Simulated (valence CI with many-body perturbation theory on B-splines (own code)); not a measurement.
E1 transitions of Es94+

Calculated by configuration interaction combined with many-body perturbation theory (CI+MBPT): three valence electrons over a frozen Dirac-Fock core [He], radial functions for each j: 11 s, 11 p, 10 d, 8 f, 5 g, 2 h, with the one-electron correlation potential Σ1 (screened to all orders), the two-electron term Σ2, the three-electron term Σ3, Breit, model QED; selected single and double excitations, second order for the rest, scaled by the run's own slope (own B-spline code, finite nucleus).

No measured spectrum was set against this ion. As an estimate, large intervals hold to a few tenths of a per cent, small ones and those within an open d or f shell to about a per cent.

Lines 151 to 200 of 571 in falling wavelength, among levels below 34275 eV, chosen from the strongest by gf and those to the six lowest levels. Wavelengths and rates use the calculated energies. Electric multipoles are in the length gauge, E1 and E2 with the static RPA response of the core. Weak lines are less certain than strong ones. Lines between different terms over intervals too small for the method are left out, as are lines whose strength nearly cancels. The highest levels of a list are the least certain.

Levels are named by their leading jj configuration (3d3/2^4 stands for four electrons in 3d with j = 3/2), which in mixed levels can hold well under half, so a name can repeat and another be missing. Letters in brackets count levels of one name in rising energy.

| λ vac (Å) | Upper | Lower | A (s⁻¹) | log gf | Branch % |
| --- | --- | --- | --- | --- | --- |
| 4.900 | (2s 2p1/2 5s) J=1/2 [b] | (2s 2p1/2 4p3/2) J=3/2 [b] | 5.39e+13 | -0.41 | 11.1 |
| 4.571 | (2p1/2^2 5p3/2) J=3/2 | (2p1/2^2 4d5/2) J=5/2 | 2.22e+13 | -0.56 | 4.6 |
| 4.568 | (2s 2p1/2 5p3/2) J=3/2 [a] | (2s 2p1/2 4d5/2) J=5/2 [a] | 2.21e+13 | -0.56 | 7.1 |
| 4.567 | (2s 2p1/2 5p3/2) J=3/2 [b] | (2s 2p1/2 4d5/2) J=5/2 [b] | 1.58e+13 | -0.70 | 3.6 |
| 4.565 | (2s 2p1/2 5p3/2) J=5/2 | (2s 2p1/2 4d5/2) J=7/2 | 1.81e+13 | -0.47 | 11.7 |
| 4.565 | (2s^2 5p3/2) J=3/2 | (2s^2 4d5/2) J=5/2 | 2.19e+13 | -0.56 | 13.3 |
| 4.470 | (2s 2p1/2 5g7/2) J=5/2 | (2s 2p1/2 4f7/2) J=5/2 | 1.09e+13 | -0.71 | 3.0 |
| 4.470 | (2p1/2^2 5g7/2) J=7/2 | (2p1/2^2 4f7/2) J=7/2 | 1.21e+13 | -0.54 | 3.3 |
| 4.468 | (2s 2p1/2 5g7/2) J=7/2 [b] | (2s 2p1/2 4f7/2) J=7/2 [b] | 1.04e+13 | -0.60 | 2.9 |
| 4.467 | (2s 2p1/2 5g7/2) J=7/2 [a] | (2s 2p1/2 4f7/2) J=7/2 [a] | 1.20e+13 | -0.54 | 3.3 |
| 4.464 | (2s 2p1/2 5g7/2) J=9/2 | (2s 2p1/2 4f7/2) J=9/2 | 1.15e+13 | -0.47 | 3.1 |
| 4.464 | (2s^2 5g7/2) J=7/2 | (2s^2 4f7/2) J=7/2 | 1.20e+13 | -0.54 | 3.3 |
| 4.431 | (2s 2p1/2 5g9/2) J=7/2 | (2s 2p1/2 4f7/2) J=5/2 | 3.23e+14 | 0.88 | 90.9 |
| 4.431 | (2p1/2^2 5g9/2) J=9/2 | (2p1/2^2 4f7/2) J=7/2 | 3.46e+14 | 1.01 | 97.3 |
| 4.429 | (2s 2p1/2 5g9/2) J=9/2 [b] | (2s 2p1/2 4f7/2) J=7/2 [b] | 3.26e+14 | 0.98 | 91.9 |
| 4.429 | (2s 2p1/2 5g9/2) J=7/2 | (2s 2p1/2 4f7/2) J=7/2 [b] | 2.14e+13 | -0.30 | 6.0 |
| 4.428 | (2s 2p1/2 5g9/2) J=9/2 [a] | (2s 2p1/2 4f7/2) J=7/2 [a] | 3.43e+14 | 1.00 | 96.8 |
| 4.426 | (2s 2p1/2 5g9/2) J=11/2 | (2s 2p1/2 4f7/2) J=9/2 | 3.42e+14 | 1.08 | 96.7 |
| 4.426 | (2s 2p1/2 5g9/2) J=9/2 [b] | (2s 2p1/2 4f7/2) J=9/2 | 1.71e+13 | -0.30 | 4.8 |
| 4.426 | (2s^2 5g9/2) J=9/2 | (2s^2 4f7/2) J=7/2 | 3.41e+14 | 1.00 | 96.3 |
| 4.398 | (2p1/2^2 5f5/2) J=5/2 | (2p1/2^2 4d5/2) J=5/2 | 1.43e+13 | -0.60 | 2.3 |
| 4.391 | (2s 2p1/2 5f5/2) J=5/2 [a] | (2s 2p1/2 4d5/2) J=5/2 [a] | 1.41e+13 | -0.61 | 2.2 |
| 4.389 | (2s 2p1/2 5f5/2) J=7/2 | (2s 2p1/2 4d5/2) J=7/2 | 1.07e+13 | -0.61 | 1.7 |
| 4.385 | (2s^2 5f5/2) J=5/2 | (2s^2 4d5/2) J=5/2 | 1.42e+13 | -0.61 | 2.2 |
| 4.355 | (2s^2 5g7/2) J=7/2 | (2s^2 4f5/2) J=5/2 | 3.11e+14 | 0.85 | 85.5 |
| 4.351 | (2s 2p1/2 5g7/2) J=7/2 [a] | (2s 2p1/2 4f5/2) J=5/2 [a] | 3.13e+14 | 0.85 | 85.9 |
| 4.349 | (2s 2p1/2 5g7/2) J=7/2 [b] | (2s 2p1/2 4f5/2) J=5/2 [b] | 3.00e+14 | 0.83 | 82.4 |
| 4.349 | (2s 2p1/2 5g7/2) J=5/2 | (2s 2p1/2 4f5/2) J=5/2 [b] | 3.63e+13 | -0.21 | 9.9 |
| 4.349 | (2s 2p1/2 5g7/2) J=9/2 | (2s 2p1/2 4f5/2) J=7/2 | 3.26e+14 | 0.97 | 89.5 |
| 4.349 | (2s 2p1/2 5g7/2) J=7/2 [b] | (2s 2p1/2 4f5/2) J=7/2 | 2.71e+13 | -0.21 | 7.4 |
| 4.347 | (2s 2p1/2 5f7/2) J=7/2 [b] | (2s 2p3/2 3d5/2) J=5/2 [b] | 3.04e+13 | -0.16 | 4.9 |
| 4.347 | (2s 2p1/2 5g7/2) J=5/2 | (2s 2p1/2 4f5/2) J=3/2 | 3.01e+14 | 0.71 | 82.5 |
| 4.344 | (2p1/2^2 5g7/2) J=7/2 | (2p1/2^2 4f5/2) J=5/2 | 3.43e+14 | 0.89 | 94.0 |
| 4.334 | (2p1/2^2 5f7/2) J=7/2 | (2p1/2^2 4d5/2) J=5/2 | 2.10e+14 | 0.67 | 34.2 |
| 4.333 | (2s 2p1/2 5f7/2) J=5/2 | (2s 2p1/2 4d5/2) J=3/2 | 1.83e+14 | 0.49 | 29.8 |
| 4.329 | (2s 2p1/2 5f5/2) J=7/2 | (2s 2p1/2 4d5/2) J=5/2 [a] | 2.15e+13 | -0.32 | 3.4 |
| 4.327 | (2s 2p1/2 5f7/2) J=7/2 [a] | (2s 2p1/2 4d5/2) J=5/2 [a] | 1.86e+14 | 0.62 | 30.0 |
| 4.327 | (2s 2p1/2 5f7/2) J=7/2 [b] | (2s 2p1/2 4d5/2) J=5/2 [b] | 1.61e+14 | 0.56 | 26.1 |
| 4.326 | (2s 2p1/2 5f7/2) J=5/2 | (2s 2p1/2 4d5/2) J=5/2 [b] | 1.89e+13 | -0.50 | 3.1 |
| 4.326 | (2s 2p1/2 5f7/2) J=9/2 | (2s 2p1/2 4d5/2) J=7/2 | 1.92e+14 | 0.73 | 31.1 |
| 4.324 | (2s 2p1/2 5f7/2) J=7/2 [b] | (2s 2p1/2 4d5/2) J=7/2 | 1.56e+13 | -0.46 | 2.5 |
| 4.322 | (2s^2 5f7/2) J=7/2 | (2s^2 4d5/2) J=5/2 | 2.10e+14 | 0.67 | 33.8 |
| 4.313 | (2s 2p1/2 5f7/2) J=9/2 | (2s 2p3/2 3d5/2) J=7/2 [b] | 1.74e+13 | -0.31 | 2.8 |
| 4.268 | (2s 2p1/2 5g7/2) J=7/2 [a] | (2p1/2 2p3/2 3d3/2) J=5/2 [b] | 1.66e+13 | -0.44 | 4.5 |
| 4.239 | (2p1/2^2 5d3/2) J=3/2 | (2p1/2^2 4p3/2) J=3/2 | 2.19e+13 | -0.63 | 4.3 |
| 4.233 | (2s 2p1/2 5d3/2) J=5/2 | (2s 2p1/2 4p3/2) J=5/2 | 1.91e+13 | -0.51 | 3.8 |
| 4.232 | (2s 2p1/2 5d3/2) J=3/2 [a] | (2s 2p1/2 4p3/2) J=3/2 [a] | 2.15e+13 | -0.64 | 2.4 |
| 4.224 | (2s^2 5d3/2) J=3/2 | (2s^2 4p3/2) J=3/2 | 2.18e+13 | -0.63 | 1.6 |
| 4.222 | (2s 2p1/2 5g7/2) J=7/2 [a] | (2p1/2 2p3/2 3d3/2) J=5/2 [a] | 1.16e+13 | -0.60 | 3.2 |
| 4.211 | (2s^2 5g7/2) J=7/2 | (2s 2p3/2 3d3/2) J=5/2 [b] | 3.04e+13 | -0.19 | 8.4 |

Problem. How does gf follow from A for the line at 4.232 Å?

Solution. gf = 1.4992 × (2J+1)_upper × A / σ², with σ = 23631726 cm⁻¹ and 2J+1 = 4: gf = 0.231.

A run of the calculation behind this needed 1.7 min on one thread of Arm Neoverse V2. The host was shared, so the time is rough.
